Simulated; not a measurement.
Values are calculated unless marked as measured or tabulated.
Fr33+, configuration [Ar] 3d10 4s2 4p5.75 4d10 4f8.25 (fractional occupations, a model configuration). Level of theory: Dirac Kohn-Sham, PBEsol, spin-unpolarised, spherical densities, finite nucleus; open shells are shared between the two j in proportion to 2j + 1; Fermi nuclear charge, rms radius 5.6951 fm (a radial shooting solver on a logarithmic mesh with Libxc functionals).

X-ray form factor f0, the Fourier transform of the density (f0(0) = 54):

sin(theta)/lambda (1/angstrom)  f0 (electrons)
0.05                                    53.920
0.1                                     53.682
0.15                                    53.288
0.2                                     52.743
0.25                                    52.056
0.3                                     51.234
0.4                                     49.229
0.5                                     46.828
0.6                                     44.138
0.8                                     38.340
1                                       32.647
1.25                                    26.520
1.5                                     21.897
2                                       16.497

Run time: the run behind this took 0.11 s of wall time on one thread (processor not recorded).
